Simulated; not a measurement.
Harmonic frequencies (cm⁻¹) at PBE0-D4/def2-TZVP from the program: 14, 33, 71, 74, 138, 381, 427, 472, 533, 711, 728, 733, 743, 955, 958, 995, 1010, 1199, 1446, 1448, 1871, 2158, 2182, 2204, 3065, 3153, 3173.

Each molecule was computed in one conformer, which needn't be the lowest.

Task: Which molecule is it?
A. `[OH][InH][CH2][SiH3]`
B. `[CH3][InH][O][SiH3]`
C. `C[CH2][In]([F])[SH]`
D. `O=C=[N][In]([N]=C=O)[N]=C=O`

Result: B.

Wall times of runs on species here: PBE0-D4/def2-TZVP vibrational analysis (4 runs), 71 s to 6.2 min each. They ran on 2 to 4 threads of AMD EPYC 7R13 or Arm Neoverse V1 (where recorded), plus one NVIDIA H100 GPU for 2 of the runs. Some shared hosts and GPUs; development build.
